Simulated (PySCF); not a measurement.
**First hyperpolarisability: SMILES C#Cc1ccc(C(F)(F)F)o1, C7H3F3O**

Geometry (Å), atoms numbered from 1 in this order:
```xyz
14

C     3.285    1.654    0.196
C     2.281    0.983    0.081
C     1.127    0.182   -0.062
C     0.951   -1.118   -0.474
C    -0.446   -1.372   -0.411
C    -1.008   -0.209    0.031
C    -2.424    0.162    0.312
F    -2.620    0.445    1.602
F    -2.802    1.232   -0.387
F    -3.223   -0.854   -0.013
O    -0.076    0.730    0.247
H     4.172    2.252    0.302
H     1.740   -1.798   -0.783
H    -0.974   -2.289   -0.661
```

Computed with quadratic response CAM-B3LYP/aug-cc-pVDZ first hyperpolarisability, Taylor convention, gas phase (PySCF 2.14.0). Geometry: PBE0-D3(BJ)/def2-SVP.

Problem. Give β for the processes computed.

Solution. In au, Taylor convention; the vector part is βᵢ = ⅓ Σⱼ (βᵢⱼⱼ + βⱼᵢⱼ + βⱼⱼᵢ); β∥ is 3/5 of the vector part along the dipole, the dipole points from − to +:
```
                   process  λ (nm)  β vector norm      β∥  β HRS  depolarisation ratio
           static β(0;0,0)       ∞          316.6  -126.0  133.2                  4.75
second harmonic β(−2ω;ω,ω)    1907          334.9  -130.7  141.2                  4.71
         Pockels β(−ω;ω,0)    1907          322.5  -127.5      –                     –
second harmonic β(−2ω;ω,ω)    1064          383.6  -142.7  162.7                  4.61
         Pockels β(−ω;ω,0)    1064          336.2  -131.0      –                     –
```

Problem. Which lowest excitations, dipole and polarisabilities go with it?

Solution. S1 5.08 eV (f = 0.397); S2 5.50 eV (f = 0.000); S3 5.80 eV (f = 0.000); dipole 2.92 D; isotropic α 90.5 au static, 90.9 au at 1907 nm, 91.8 au at 1064 nm, 92.2 au at 953.5 nm, 96.4 au at 532 nm.

Cost: the PySCF run behind this (14 atoms in its input) took 67 s of wall time on one thread of Arm Neoverse V2, with a peak memory of 1.2 GiB. The host was shared with other jobs, which can slow a run.
